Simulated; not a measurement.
The numbers below are computed, except where a source is named.
All-electron atom: the gold ion Au42+ in [Ar] 3d10 4s2 4p5.75 4d1 4f0.25 (fractional occupations, a model configuration).

Code: a radial shooting solver on a logarithmic mesh with Libxc functionals. Model: scalar-relativistic Kohn-Sham, PBEsol, spin-polarised, spherical densities, finite nucleus; open shells are filled with parallel spins first (spin-orbit coupling, left out, can overturn this in heavy ions); Fermi nuclear charge, rms radius 5.4371 fm.

Energy parts (Ry):
part                       energy
total                 -35719.5830
kinetic                40209.8150
electron-nucleus      -83050.9019
Hartree                 7677.0235
exchange-correlation    -555.5196

Orbitals (lengths in bohr, moments of r in powers of bohr):
1s up: occ. 1; eigenvalue (Ry) -6078.297; <r> 0.01687; <r^2> 0.0003936; <r^4> 4.254e-07
1s down: occ. 1; eigenvalue (Ry) -6078.275; <r> 0.01687; <r^2> 0.0003936; <r^4> 4.253e-07
2s up: occ. 1; eigenvalue (Ry) -1192.791; <r> 0.07111; <r^2> 0.005990; <r^4> 0.00006208
2s down: occ. 1; eigenvalue (Ry) -1192.685; <r> 0.07110; <r^2> 0.005990; <r^4> 0.00006208
2p up: occ. 3; eigenvalue (Ry) -1051.501; <r> 0.06420; <r^2> 0.005038; <r^4> 0.00005028
2p down: occ. 3; eigenvalue (Ry) -1051.405; <r> 0.06420; <r^2> 0.005038; <r^4> 0.00005028
3s up: occ. 1; eigenvalue (Ry) -388.1151; <r> 0.1819; <r^2> 0.03778; <r^4> 0.002131
3s down: occ. 1; eigenvalue (Ry) -388.0093; <r> 0.1818; <r^2> 0.03776; <r^4> 0.002128
3p up: occ. 3; eigenvalue (Ry) -346.9495; <r> 0.1824; <r^2> 0.03853; <r^4> 0.002298
3p down: occ. 3; eigenvalue (Ry) -346.8357; <r> 0.1824; <r^2> 0.03850; <r^4> 0.002294
3d up: occ. 5; eigenvalue (Ry) -304.0650; <r> 0.1646; <r^2> 0.03156; <r^4> 0.001712
3d down: occ. 5; eigenvalue (Ry) -303.9383; <r> 0.1645; <r^2> 0.03154; <r^4> 0.001709
4s up: occ. 1; eigenvalue (Ry) -178.0600; <r> 0.3681; <r^2> 0.1522; <r^4> 0.03213
4s down: occ. 1; eigenvalue (Ry) -177.6738; <r> 0.3681; <r^2> 0.1523; <r^4> 0.03218
4p up: occ. 3; eigenvalue (Ry) -162.8182; <r> 0.3800; <r^2> 0.1633; <r^4> 0.03744
4p down: occ. 2.75; eigenvalue (Ry) -162.4386; <r> 0.3801; <r^2> 0.1634; <r^4> 0.03751
4d up: occ. 1; eigenvalue (Ry) -145.9489; <r> 0.3776; <r^2> 0.1629; <r^4> 0.03860
4d down: occ. 0; eigenvalue (Ry) -145.5731; <r> 0.3777; <r^2> 0.1631; <r^4> 0.03869
4f up: occ. 0.25; eigenvalue (Ry) -129.6783; <r> 0.3500; <r^2> 0.1381; <r^4> 0.02937
4f down: occ. 0; eigenvalue (Ry) -129.3450; <r> 0.3498; <r^2> 0.1380; <r^4> 0.02939

The highest occupied level is 4f up at -1764.4 eV. The configuration is held as typed, so some empty levels lie below it. The spin density at the nucleus is -20.91 e/bohr^3 (1s -5.85, 2s -10.60, 3s -9.49, 4s 5.03). The electron density at the nucleus is 2.302e+06 e/bohr^3 (large components only). Spin moment in Bohr magnetons: 1.5. The density falls to 0.001 e/bohr^3 at r = 0.99 bohr.

Timing: the calculation behind this took 0.18 s on one thread of Arm Neoverse V2. The host was shared, so the time is rough.
